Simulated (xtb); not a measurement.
xtb input (GFN1-xTB):

```bash
xtb mol.xyz --gfn 1 --opt tight --chrg 0 --uhf 3
```
mol.xyz:
```
2

W     -0.00000000    -0.00000000    -0.19895069
F      0.00000000     0.00000000     1.63581682
```

Output:

```
           -------------------------------------------------
          |                Calculation Setup                |
           -------------------------------------------------

           -------------------------------------------------
          |                 G F N 1 - x T B                 |
           -------------------------------------------------

        Reference                      10.1021/acs.jctc.7b00118
      * Hamiltonian:
        H0-scaling (s, p, d)           1.850000    2.250000    2.000000
        zeta-weighting                 0.000000
      * Dispersion:
        s8                             2.400000
        a1                             0.630000
        a2                             5.000000
        s9                             0.000000
      * Repulsion:
        kExp                           1.500000
        rExp                           1.000000
      * Coulomb:
        alpha                          2.000000
        third order                    atomic
        anisotropic                    false
      * Halogen bond correction:
        rad-scale                      1.300000
        damping                        0.440000

          ...................................................
          :                      SETUP                      :
          :.................................................:
          :  # basis functions                  14          :
          :  # atomic orbitals                  13          :
          :  # shells                            5          :
          :  # electrons                        13          :
          :  # halogen bonds                     0          :
          :  max. iterations                   250          :
          :  Hamiltonian                  GFN1-xTB          :
          :  restarted?                      false          :
          :  GBSA solvation                  false          :
          :  PC potential                    false          :
          :  electronic temp.          300.0000000     K    :
          :  accuracy                    1.0000000          :
          :  -> integral cutoff          0.2500000E+02      :
          :  -> integral neglect         0.1000000E-07      :
          :  -> SCF convergence          0.1000000E-05 Eh   :
          :  -> wf. convergence          0.2000000E-04 e    :
          :  Broyden damping             0.4000000          :
          :  net charge                          0          :
          :  unpaired electrons                  3          :
          ...................................................

 iter      E             dE          RMSdq      gap      omega  full diag
   1     -7.0901707 -0.709017E+01  0.206E+01    0.83       0.0  T
   2     -7.2133126 -0.123142E+00  0.954E+00    0.93       1.0  T
   3     -7.2208127 -0.750011E-02  0.490E+00    0.91       1.0  T
   4     -7.2226051 -0.179234E-02  0.444E-01    0.92       1.0  T
   5     -7.2229929 -0.387808E-03  0.625E-02    0.92       1.1  T
   6     -7.2229965 -0.362289E-05  0.304E-02    0.92       2.3  T
   7     -7.2229977 -0.118591E-05  0.172E-04    0.92     411.9  T
[...]
      -------------------------------------------------------------
         1        2.0000           -0.7699906             -20.9525
         2        2.0000           -0.4885141             -13.2931
         3        2.0000           -0.4835808             -13.1589
         4        2.0000           -0.4835808             -13.1589
         5        1.5000           -0.3426258              -9.3233
         6        1.5000           -0.3426258              -9.3233
         7        1.0000           -0.3248338              -8.8392
         8        1.0000           -0.3248338              -8.8392 (HOMO)
         9                         -0.2925616              -7.9610 (LUMO)
        10                         -0.1139802              -3.1016
        11                         -0.1139802              -3.1016
        12                         -0.1043031              -2.8382
        13                          0.1524599               4.1486
      -------------------------------------------------------------
                  HL-Gap            0.0322722 Eh            0.8782 eV
             Fermi-level           -0.3254971 Eh           -8.8572 eV

 SCC (total)                   0 d,  0 h,  0 min,  0.000 sec
 SCC setup                      ...        0 min,  0.000 sec (  4.344%)
 Dispersion                     ...        0 min,  0.000 sec (  0.936%)
 classical contributions        ...        0 min,  0.000 sec (  0.448%)
 integral evaluation            ...        0 min,  0.000 sec ( 41.845%)
 iterations                     ...        0 min,  0.000 sec ( 13.595%)
 molecular gradient             ...        0 min,  0.000 sec ( 31.894%)
 printout                       ...        0 min,  0.000 sec (  5.434%)

         :::::::::::::::::::::::::::::::::::::::::::::::::::::
         ::                     SUMMARY                     ::
         :::::::::::::::::::::::::::::::::::::::::::::::::::::
         :: total energy              -7.221000121909 Eh    ::
         :: gradient norm              0.000171308459 Eh/a0 ::
         :: HOMO-LUMO gap              0.878170535623 eV    ::
         ::.................................................::
         :: SCC energy                -7.223089712340 Eh    ::
         :: -> electrostatic           0.032568740306 Eh    ::
         :: repulsion energy           0.002261454279 Eh    ::
         :: dispersion energy         -0.000171863849 Eh    ::
         :: halogen bond corr.         0.000000000000 Eh    ::
         :: add. restraining           0.000000000000 Eh    ::
         :: total charge               0.000000000000 e     ::
         :::::::::::::::::::::::::::::::::::::::::::::::::::::

           -------------------------------------------------
          |                Property Printout                |
           -------------------------------------------------

    * Orbital Energies and Occupations

         #    Occupation            Energy/Eh            Energy/eV
      -------------------------------------------------------------
         1        2.0000           -0.7699906             -20.9525
         2        2.0000           -0.4885141             -13.2931
         3        2.0000           -0.4835808             -13.1589
         4        2.0000           -0.4835808             -13.1589
         5        1.5000           -0.3426258              -9.3233
         6        1.5000           -0.3426258              -9.3233
         7        1.0000           -0.3248338              -8.8392
         8        1.0000           -0.3248338              -8.8392 (HOMO)
         9                         -0.2925616              -7.9610 (LUMO)
        10                         -0.1139802              -3.1016
        11                         -0.1139802              -3.1016
        12                         -0.1043031              -2.8382
        13                          0.1524599               4.1486
      -------------------------------------------------------------
                  HL-Gap            0.0322722 Eh            0.8782 eV
             Fermi-level           -0.3254971 Eh           -8.8572 eV

  Mulliken/CM5 charges         n(s)   n(p)   n(d)
     1W     0.37422  0.46871   0.084  0.217  5.325
     2F    -0.37422 -0.46871   1.813  5.561  0.000

Wiberg/Mayer (AO) data.
largest (>0.10) Wiberg bond orders for each atom

 ---------------------------------------------------------------------------
     #   Z sym  total        # sym  WBO       # sym  WBO       # sym  WBO
 ---------------------------------------------------------------------------
     1  74 W    1.122 --     2 F    1.122
     2   9 F    1.122 --     1 W    1.122
 ---------------------------------------------------------------------------

Topologies differ in total number of bonds
Writing topology from bond orders to xtbtopo.mol

 dipole moment from electron density (au)
     X       Y       Z
   0.0000   0.0000  -2.1216  total (Debye):    5.393

           -------------------------------------------------
          |                Geometry Summary                 |
           -------------------------------------------------

      molecular mass/u    :      202.8401807
   center of mass at/Å    :        0.0000000       0.0000000      -0.0680442
  moments of inertia/u·Å² :        0.0000000E+00   0.6450669E+02   0.6450669E+02
rotational constants/cm⁻¹ :             Infinity   0.2613315E+00   0.2613315E+00

optimized geometry written to: xtbopt.xyz

           -------------------------------------------------
          | TOTAL ENERGY               -7.221000121909 Eh   |
          | GRADIENT NORM               0.000171308459 Eh/α |
          | HOMO-LUMO GAP               0.878170535623 eV   |
           -------------------------------------------------

------------------------------------------------------------------------
Note: The following floating-point exceptions are signalling: IEEE_DIVIDE_BY_ZERO IEEE_UNDERFLOW_FLAG IEEE_DENORMAL
normal termination of xtb
------------------------------------------------------------------------
 total:
 SCF:
 ANC optimizer:
```
